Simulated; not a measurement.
All-electron atom: Rn II in [Hg] 6p4 7f1 (not the ground configuration). Method: Dirac Kohn-Sham, PBE, spin-unpolarised, spherical densities, point nucleus; open shells are shared between the two j in proportion to 2j + 1; computed with a radial shooting solver on a logarithmic mesh with Libxc functionals.

Unscreened Slater integrals over Kohn-Sham orbitals (cm^-1). Large and small components are both included.

integral          value
F0(7f7/2,7f7/2)   11198
F2(7f7/2,7f7/2)  5539.1
F4(7f7/2,7f7/2)  3895.5
F6(7f7/2,7f7/2)  3028.5
F0(7f7/2,7f5/2)   11175
F2(7f7/2,7f5/2)  5569.0
F4(7f7/2,7f5/2)  3922.9
G2(7f7/2,7f5/2)  5565.2
G4(7f7/2,7f5/2)  3921.3
G6(7f7/2,7f5/2)  3050.8
F0(7f7/2,6p3/2)   17954
F2(7f7/2,6p3/2)  3203.2
G2(7f7/2,6p3/2)  2290.9
G4(7f7/2,6p3/2)  1613.5
F0(7f7/2,6p1/2)   18263
G4(7f7/2,6p1/2)  1747.5
F0(7f5/2,7f5/2)   11153
F2(7f5/2,7f5/2)  5601.7
F4(7f5/2,7f5/2)  3953.3
F0(7f5/2,6p3/2)   17668
F2(7f5/2,6p3/2)  3017.6
G2(7f5/2,6p3/2)  2095.2
G4(7f5/2,6p3/2)  1483.5
F0(7f5/2,6p1/2)   17966
G2(7f5/2,6p1/2)  2344.4
F0(6p3/2,6p3/2)   85009
F2(6p3/2,6p3/2)   46539
F0(6p3/2,6p1/2)   89444
G2(6p3/2,6p1/2)   47084
F0(6p1/2,6p1/2)   94993

Run time: the run behind this took 0.31 s of wall time on one thread (processor not recorded).
